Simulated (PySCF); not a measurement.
# Working out the ionisation energy of Cd

Cd [Kr] 4d10 5s2 (1S) → Cd+ [Kr] 4d10 5s1 (2S). Computed with PySCF 2.14 in def2-TZVPPD with the def2 core potential (28 electrons) (6s4p3d2f1g, 56 functions), with scalar relativity through the core potential. Frozen: nothing. Energies in hartree (1 hartree = 27.21139 eV):

```json
{"part": "UHF", "Cd (lower)": "-166.883923", "Cd+ (upper)": "-166.614243"}
{"part": "CCSD correlation", "Cd (lower)": "-0.677911", "Cd+ (upper)": "-0.629170"}
{"part": "(T)", "Cd (lower)": "-0.019359", "Cd+ (upper)": "-0.014912"}
```

Q: What does Hartree-Fock give?

A: (-166.614243) − (-166.883923) = 0.269680 hartree = 7.338 eV.

Q: What do CCSD and CCSD(T) give?

A: The CCSD correlation energies differ by 0.048741 hartree = 1.326 eV and the triples by 0.004447 hartree = 0.121 eV, so CCSD gives 8.664 eV and CCSD(T) 8.785 eV.

Measured between the centres of the two terms (NIST): 8.994 eV, so CCSD(T) (valence and next inner shell) is off by -0.209 eV.

What remains against the reference includes basis incompleteness and higher excitations.
